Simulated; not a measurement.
Program: an electronic-structure code. Geometries: PBE0-D4/def2-TZVP. ΔE: electronic, gas phase. CCSD(T)/CBS is the MP2 limit (def2-TZVPP, def2-QZVPP) plus CCSD(T) − MP2 in def2-TZVPP, frozen cores. This one scheme is used for every species. DFT in def2-TZVPP. def2 core potentials past Kr. For I outer-core shells are correlated without core-valence functions, which leaves a few kJ/mol of doubt a bond. One conformer a species, not always the lowest.

`[NH2][Al]1[CH2][CH2]1` + HI → `[I][Al]1[CH2][CH2]1` + NH₃  (ligand exchange at the Al–N bond)

```
             level  ΔE (kcal/mol)
      CAM-B3LYP-D4          -13.5
SCS-MP2/def2-TZVPP          -16.4
     HF/def2-QZVPP          -16.5
    MP2/def2-QZVPP          -18.0
```

What does CCSD(T)/CBS give? (An estimate is asked.)

The calculation gave: -17.1 kcal/mol. The listed levels differ from it by 3.6, 0.7, 0.6, -0.9 kcal/mol.

Largest T1 diagnostic among the species: 0.011.

From BLYP to BHLYP (50 % exact exchange), in def2-TZVPP and without D4, ΔE moves by −1.3 kcal/mol. At CCSD(T), def2-SVP lies +3.3 kcal/mol from the extrapolated value and def2-TZVPP +1.1 kcal/mol. Leaving LDA and LC-ωPBE aside and taking each functional with its dispersion term where it has one, the values, not all of them listed here, spread over 4.3 kcal/mol, from PBE-QIDH to CAM-B3LYP-D4. LDA lies +2.2 kcal/mol from PBE without D4.

CCSD(T)/CBS has its own doubt, a few kJ/mol and more with outer-core shells, so smaller differences from it don't rank the levels.

Wall times of runs on species here (2 to 10 atoms): PBE0-D4/def2-TZVPP single point (4 runs), 0.35 to 3.7 s each; B3LYP-D4/def2-TZVPP single point (4 runs), 0.4 to 5.5 s each; PBE0-D4/def2-TZVP relaxation (4 runs), 2 to 29 s each; PBE0-D4/def2-TZVP vibrational analysis (4 runs), 3.6 s to 2.4 min each. They ran on 2 threads of various AMD EPYC, Arm Neoverse and Intel Xeon processors (where recorded). Some hosts were shared, so the times are rough. The program was a development build.
